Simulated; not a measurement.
Reactions of `CB[SiH](O)[SiH3]`.

Program: an electronic-structure code. Geometries: PBE0-D4/def2-TZVP. ΔE: electronic, gas phase. CBS: MP2 limit from def2 TZ/QZ plus the TZ coupled-cluster correction, frozen cores. This one scheme is used for every species. DFT in def2-TZVPP. For Se outer-core shells are correlated without core-valence functions, which leaves a few kJ/mol of doubt a bond. Scalar relativity is left out up to krypton. One conformer a species, not always the lowest.

| reaction | HF/CBS(def2) (kJ/mol) | PBE-D4 (kJ/mol) | CCSD/CBS(def2) (kJ/mol) |
| --- | --- | --- | --- |
| `CB[SiH](O)[SiH3]` + `[AlH2][SeH]` → `[AlH2][Se][SiH3]` + `CB[SiH2]O` | -76 | -46 | -66 |
| `CB[SiH](O)[SiH3]` + `N[SiH](O)F` → `CBO[SiH](N)F` + `O[SiH2][SiH3]` | -182 | -141 | -159 |
| `CB[SiH](O)[SiH3]` + `NBN` → `CBNBN` + `O[SiH2][SiH3]` | -157 | -131 | -145 |
| `CB[SiH](O)[SiH3]` + `N[SiH3]` → `O[SiH]([SiH3])N[SiH3]` + `BC` | -104 | -73 | -94 |
| `CB[SiH](O)[SiH3]` + `O[SiH3]` → `O[SiH2][SiH](O)[SiH3]` + `BC` | -10 | -10 | -10 |
| `CB[SiH](O)[SiH3]` + `[SiH3][SiH3]` → `[SiH3][SiH2][SiH3]` + `CB[SiH2]O` | -10 | -2 | -7 |
| `CB[SiH](O)[SiH3]` + `OC=[Se]` → `CBOC=[Se]` + `O[SiH2][SiH3]` | -161 | -125 | -146 |

(1) Give the CCSD(T)/CBS values in the same order. (Estimate.)

Largest T1 diagnostic: 0.017, for `CBOC=[Se]`.

Answers

(1) Computed: -64, -156, -145, -94, -10, -6, -145 kJ/mol.

Wall-clock times of runs on species here (5 to 14 atoms): PBE0-D4/def2-TZVPP single point (18 runs), 0.6 to 5.5 s each on 2 to 4 threads, plus one NVIDIA H100 GPU for 2 of the runs; PBE0-D4/def2-TZVP vibrational analysis (13 runs), 15 s to 2.7 min each on 2 to 4 threads. They ran on various AMD EPYC, Arm Neoverse and Intel Xeon processors (where recorded). Some hosts and some GPUs were shared with other jobs. The program was a development build.
